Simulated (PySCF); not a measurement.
**Dipole moment and polarisability of In(SeMe2)Cl3**

Species: In(SeMe2)Cl3, C₂H₆Cl₃InSe.
Cartesian coordinates in Å at the PBE0-D3(BJ)/def2-SVP level; atoms count from 1:
```
atom  x, y, z in Å
In1    0.8130    0.7150   -1.7871
Se2    0.4649    0.6572    0.9179
C3     0.7806   -1.2474    1.1192
C4    -1.4713    0.6347    0.7522
H5     0.2852   -1.7774    0.2943
H6     0.4078   -1.5729    2.0980
H7     1.8674   -1.3924    1.0595
H8    -1.7562   -0.1434    0.0311
H9    -1.9175    0.4606    1.7389
H10   -1.7571    1.6217    0.3641
Cl11   3.1236    0.5318   -2.1269
Cl12  -0.3657    2.7058   -2.2036
Cl13  -0.4439   -1.2453   -2.2353
```

Level: wB97X-D/def2-SVPD (PySCF), static field, nuclei fixed, core orbitals frozen in the response. The polarisability tensor in these axes (au):

```
x   131.95  -4.67  -5.88
y    -4.67 127.09  -6.59
z    -5.88  -6.59 128.02
```

Problem. Diagonalise the tensor; give its mean and Δα, where Δα² is half the sum of the squared differences of the eigenvalues.

Solution. Principal values 117.19, 133.69 and 136.18 au; mean 129.02 au = 19.12 Å³ = 21.27 × 10⁻⁴⁰ C²·m²/J; Δα = 17.87 au (14 % of the mean).

Problem. What is the dipole moment, and where does it point?

Solution. (-1.66, -1.49, 6.00) D, 6.40 D in size, pointing from the negative to the positive side. Measured along this direction, the outermost atoms are Cl11 at the negative end and H6 at the positive end.

Problem. Refractivity n − 1 of an ideal gas of it at 273.15 K and 1 atm, from the electronic α?

Solution. N = p/kT = 2.6868 × 10¹⁹ cm⁻³, so n − 1 = 2π × N × 19.12 × 10⁻²⁴ cm³ = 3228 × 10⁻⁶ at long wavelengths, for an ideal gas.

Problem. What molar refraction does this α imply?

Solution. Lorentz–Lorenz: R = (4π/3)N_A α = 2.5225 cm³/(mol·Å³) × 19.12 Å³ = 48.2 cm³/mol, in the limit of long wavelengths.

Problem. Rayleigh depolarisation ratio (linearly polarised light, static tensor)?

Solution. ρ = 3Δα²/(45ᾱ² + 4Δα²) = 958.4/(749073 + 1277.9) = 0.00128.

Problem. In TDDFT the mean static polarisability is Σ f/ω² over all singlet excitations (ω in hartree). How much of it do the 10 lowest give? Their energies (eV) and oscillator strengths: 5.65, 0.1608; 5.67, 0.0092; 5.82, 0.0068; 5.87, 0.0827; 5.91, 0.0429; 5.96, 0.0644; 6.09, 0.0009; 6.51, 0.0352; 7.07, 0.0019; 7.33, 0.1440.

Solution. They add up to 10.78 au, 8.4 % of the 129.02 au; the largest single term is 3.73 au, from the state at 5.65 eV. Terms in order: 3.73, 0.21, 0.15, 1.78, 0.91, 1.34, 0.02, 0.61, 0.03, 1.99 au. Higher excitations give the rest. The strengths listed sum to 0.549.

Isolated species at its PBE0-D3(BJ)/def2-SVP geometry, gas phase. Atoms past krypton carry effective core potentials; spin–orbit coupling is left out. The calculation is non-relativistic apart from the core potentials, for selenium too.

Time and hardware: the TDDFT wB97X-D/def2-SVPD run behind this (13 atoms in its input) took 9 min of wall time on one thread of Arm Neoverse V1, with a peak memory of 1.5 GiB. The host was shared with other jobs.
